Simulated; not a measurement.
All-electron atom: Re3+ in [Xe] 4f14 5d(3/2: 3, 5/2: 1).

All-electron calculation, Dirac Kohn-Sham, relativistic LDA (MacDonald-Vosko exchange, VWN5 correlation), spin-unpolarised, spherical densities, finite nucleus; Fermi nuclear charge, rms radius 5.3698 fm. Program: a radial shooting solver on a logarithmic mesh with Libxc functionals.

Energy parts (eV):
total: -453639.46
kinetic: 510771.74
electron-nucleus: -1131906.61
Hartree: 175368.92
exchange-correlation: -7873.51

Orbitals (lengths in bohr, moments of r in powers of bohr; r(max) is where P^2 peaks):
orbital,occ.,eigenvalue (eV),r(max),small-component weight
1s1/2,2,-71062.74,0.01130,7.96e-02
2s1/2,2,-12353.12,0.06500,1.81e-02
2p1/2,2,-11834.76,0.04819,1.82e-02
2p3/2,4,-10413.69,0.05511,1.64e-02
3s1/2,2,-2883.799,0.1829,5.98e-03
3p1/2,2,-2649.860,0.1710,5.93e-03
3p3/2,4,-2340.965,0.1852,5.41e-03
3d3/2,4,-1944.394,0.1446,5.30e-03
3d5/2,6,-1876.944,0.1486,5.16e-03
4s1/2,2,-624.4289,0.4142,1.99e-03
4p1/2,2,-526.4161,0.4133,1.90e-03
4p3/2,4,-454.0822,0.4432,1.69e-03
4d3/2,4,-292.1198,0.4385,1.50e-03
4d5/2,6,-278.6834,0.4480,1.45e-03
4f5/2,6,-73.8706,0.4135,1.05e-03
4f7/2,8,-71.3526,0.4184,1.03e-03
5s1/2,2,-114.3847,0.9394,4.60e-04
5p1/2,2,-84.4282,1.003,3.84e-04
5p3/2,4,-73.2876,1.085,3.29e-04
5d3/2,3,-33.8635,1.359,1.79e-04
5d5/2,1,-32.7559,1.397,1.69e-04

The highest occupied level is 5d5/2 at -32.756 eV. For comparison, the ionisation energy in NIST's Atomic Spectra Database is 39 eV (theoretical). In exact Kohn-Sham theory the highest level is minus the ionisation energy, but local and semilocal functionals leave it too shallow, through self-interaction and a potential that decays too fast; potentials with the right tail come closer. The electron density at the nucleus is 1.524e+06 e/bohr^3.

Beside tabulated values, note that spin-unpolarised runs miss the spin-polarisation part of the exchange energy of open shells.

Timing: the calculation behind this took 0.13 s on one thread (processor not recorded).
